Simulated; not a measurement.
Results of a calculation; reference values are marked as such.
Np+, 92 electrons, occupied as [Rn] 5f4 6d1 7s1.

Level of theory: Dirac Kohn-Sham, BLYP, spin-unpolarised, spherical densities, point nucleus; open shells are shared between the two j in proportion to 2j + 1 (a radial shooting solver on a logarithmic mesh with Libxc functionals).

Energy parts (hartree):
| part | energy |
|---|---|
| total | -28880.4953 |
| kinetic | 35666.9366 |
| electron-nucleus | -74784.5975 |
| Hartree | 10726.7249 |
| exchange-correlation | -489.5593 |

Orbitals (lengths in bohr, moments of r in powers of bohr; <r^-3> diverges for s and p1/2):
| orbital | occ. | eigenvalue (hartree) | <r> | <r^-3> | <1/r> | <r^2> |
|---|---|---|---|---|---|---|
| 1s1/2 | 2 | -4371.509 | 0.01342 | - | 125.6 | 0.0002533 |
| 2s1/2 | 2 | -819.9517 | 0.05554 | - | 31.79 | 0.003728 |
| 2p1/2 | 2 | -790.7153 | 0.04493 | - | 31.66 | 0.002564 |
| 2p3/2 | 4 | -642.1325 | 0.05530 | 36760 | 23.08 | 0.003729 |
| 3s1/2 | 2 | -207.8874 | 0.1447 | - | 11.54 | 0.02413 |
| 3p1/2 | 2 | -194.6462 | 0.1359 | - | 11.43 | 0.02166 |
| 3p3/2 | 4 | -160.3110 | 0.1546 | 9159 | 9.158 | 0.02778 |
| 3d3/2 | 4 | -139.5225 | 0.1332 | 1632 | 9.062 | 0.02081 |
| 3d5/2 | 6 | -132.6030 | 0.1387 | 1248 | 8.610 | 0.02244 |
| 4s1/2 | 2 | -53.49616 | 0.3143 | - | 4.946 | 0.1117 |
| 4p1/2 | 2 | -47.52120 | 0.3125 | - | 4.829 | 0.1113 |
| 4p3/2 | 4 | -38.51976 | 0.3494 | 2430 | 4.049 | 0.1387 |
| 4d3/2 | 4 | -29.05874 | 0.3457 | 407.0 | 3.870 | 0.1377 |
| 4d5/2 | 6 | -27.41024 | 0.3566 | 302.7 | 3.711 | 0.1463 |
| 4f5/2 | 6 | -14.96933 | 0.3449 | 75.20 | 3.449 | 0.1392 |
| 4f7/2 | 8 | -14.53572 | 0.3503 | 70.28 | 3.389 | 0.1434 |
| 5s1/2 | 2 | -12.14176 | 0.6531 | - | 2.201 | 0.4770 |
| 5p1/2 | 2 | -9.80556 | 0.6788 | - | 2.088 | 0.5175 |
| 5p3/2 | 4 | -7.64363 | 0.7581 | 581.3 | 1.797 | 0.6450 |
| 5d3/2 | 4 | -4.23479 | 0.8466 | 80.80 | 1.575 | 0.8140 |
| 5d5/2 | 6 | -3.91345 | 0.8746 | 59.22 | 1.515 | 0.8688 |
| 5f5/2 | 1.71429 | -0.38991 | 1.383 | 6.548 | 0.9736 | 2.378 |
| 5f7/2 | 2.28571 | -0.35434 | 1.429 | 5.919 | 0.9454 | 2.553 |
| 6s1/2 | 2 | -2.04614 | 1.439 | - | 0.9284 | 2.312 |
| 6p1/2 | 2 | -1.36743 | 1.609 | - | 0.8209 | 2.910 |
| 6p3/2 | 4 | -1.01383 | 1.851 | 90.50 | 0.6976 | 3.858 |
| 6d3/2 | 0.4 | -0.30016 | 2.855 | 5.814 | 0.4481 | 9.511 |
| 6d5/2 | 0.6 | -0.27788 | 3.005 | 4.020 | 0.4243 | 10.54 |
| 7s1/2 | 1 | -0.34671 | 3.709 | - | 0.3389 | 15.40 |

The highest occupied level is 6d5/2 at -7.561 eV. The density falls to 0.001 e/bohr^3 at r = 4.76 bohr. Summed over all electrons, <r^2> = 79.21 bohr^2, which gives a Langevin (diamagnetic) susceptibility term of -62.7 x 10^-6 cm^3/mol.

Time and hardware: the run behind this took 0.27 s (wall time) on one thread (processor not recorded).
